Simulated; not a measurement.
All-electron atom: Mg+ in [He] 2s2 2p5 3s1 4f1 (not the ground configuration).

Method: scalar-relativistic Kohn-Sham, PBE, spin-polarised, spherical densities, finite nucleus; open shells are filled with parallel spins first; Fermi nuclear charge, rms radius 3.057 fm; computed with a radial shooting solver on a logarithmic mesh with Libxc functionals.

Energy parts (hartree):
total: -197.63061
kinetic: 197.91986
electron-nucleus: -463.06730
Hartree: 82.87523
exchange-correlation: -15.35840

Orbitals (lengths in bohr, moments of r in powers of bohr; <r^-3> diverges for s and p1/2):
orbital  occ.  eigenvalue (hartree)     <r>     <r^4>    <r^2>    <r^-3>
1s up       1             -47.78155  0.1306  0.001374  0.02300         -
1s down     1             -47.73097  0.1305  0.001368  0.02295         -
2s up       1              -4.16884  0.6722    0.5420   0.5403         -
2s down     1              -4.06393  0.6755    0.5536   0.5458         -
2p up       3              -2.96571  0.6433    0.6108   0.5226     28.41
2p down     2              -2.85385  0.6488    0.6329   0.5320     28.02
3s up       1              -0.73567   2.290     56.50    5.995         -
4f up       1              -0.09598   8.494      9193    79.80  0.003625

The highest occupied level is 4f up at -2.612 eV. Summed over all electrons, <r^2> = 89.56 bohr^2, which gives a Langevin (diamagnetic) susceptibility term of -70.9 x 10^-6 cm^3/mol. The spin density at the nucleus is 3.768 e/bohr^3 (1s -0.607, 2s 0.535, 3s 3.839). The electron density at the nucleus is 1169 e/bohr^3 (large components only). Spin moment in Bohr magnetons: 3. The density falls to 0.001 e/bohr^3 at r = 3.53 bohr.

Timing: the calculation behind this needed 0.18 s of wall time on one thread (processor not recorded).
